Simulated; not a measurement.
Reaction (ligand exchange at a B–C bond): `N[SiH2]CBO` + `CC(=N)S` → `CC(=N)SBO` + `C[SiH2]N`

Gas-phase electronic energies from the program, PBE0-D4/def2-TZVP geometries. CCSD(T)/CBS adds triple-zeta CCSD(T) − MP2 to the extrapolated MP2 energy (def2 sets, frozen cores). Functionals use def2-TZVPP. B3LYP here is the variant with VWN-RPA as its local correlation; programs differ in this. One conformer a species, not always the lowest.

```tsv
level	ΔE (kcal/mol)	difference from CCSD(T)/CBS
r2SCAN-D4	-12.7	-0.8
B3LYP-D4	-12.0	-0.1
ωB97X-V	-11.5	0.4
B2PLYP	-12.2	-0.3
PBE0	-12.1	-0.2
HF/def2-TZVPP	-10.9	1.0
CCSD/def2-TZVPP	-11.1	0.8
CCSD(T)/def2-TZVPP	-11.7	0.2
SCS-MP2/def2-QZVPP	-11.9	0.0
CCSD/CBS(def2)	-11.3	0.6
CCSD(T)/CBS	-11.9	0
```

Largest T1 diagnostic among the species: 0.014.

In def2-TZVPP, CCSD(T) changes the Hartree–Fock value by −0.7 kcal/mol (the triples alone add −0.6 kcal/mol) and MP2 changes it by −1.3 kcal/mol.

CCSD(T)/CBS has its own doubt, a few kJ/mol and more with outer-core shells, so smaller differences from it don't rank the levels.

Wall times of runs on species here (9 to 13 atoms): PBE0-D4/def2-TZVPP single point (4 runs), 1.2 to 3.8 s each; CCSD(T)/def2-TZVPP single point (4 runs), 23 s to 5.2 min each. They ran on 2 to 4 threads of various AMD EPYC and Arm Neoverse processors (where recorded). Some hosts were shared, so the times are rough. The program was a development build.
